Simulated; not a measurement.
Reactions of `BC(C)=C=C`.

Computed with an electronic-structure code on PBE0-D4/def2-TZVP structures; ΔE is electronic, products minus reactants. CBS: MP2 limit from def2 TZ/QZ plus the TZ coupled-cluster correction, frozen cores. This one scheme is used for every species. One conformer a species, not always the lowest.

```tsv
reaction	CCSD(T)/CBS(def2) (kJ/mol)
`BC(C)=C=C` + `C=C(C)O` → `B/C=C(\C)O` + `C=C=CC`	-7
`BC(C)=C=C` + CH₃OH → `C=C=C(C)OC` + BH₃	?
`BC(C)=C=C` + `C[SiH2]N[SiH3]` → `BN([SiH3])[SiH2]C` + `C=C=CC`	-93
`BC(C)=C=C` + `O[SiH2]S` → `BO[SiH2]S` + `C=C=CC`	-98
`BC(C)=C=C` + `N[SiH2]CO` → `BN[SiH2]CO` + `C=C=CC`	-98
`BC(C)=C=C` + `C=CN[SiH3]` → `BN([SiH3])C=C` + `C=C=CC`	?
`BC(C)=C=C` + `O[SiH]([SiH3])Cl` → `BO[SiH]([SiH3])Cl` + `C=C=CC`	-97
```

Task: Fill in the missing values. (Estimate.)

Result: the program gave: `BC(C)=C=C` + CH₃OH → `C=C=C(C)OC` + BH₃: +113.4 kJ/mol; `BC(C)=C=C` + `C=CN[SiH3]` → `BN([SiH3])C=C` + `C=C=CC`: -101.9 kJ/mol.

Largest T1 diagnostic: 0.013, for `BN([SiH3])C=C`.

Wall times of runs on species here: PBE0-D4/def2-TZVP vibrational analysis (12 runs), 3.5 s to 3.2 min each. They ran on 2 to 4 threads of various AMD EPYC, Arm Neoverse and Intel Xeon processors (where recorded), plus one NVIDIA H100 GPU for 3 of the runs. Some shared hosts and GPUs; development build.
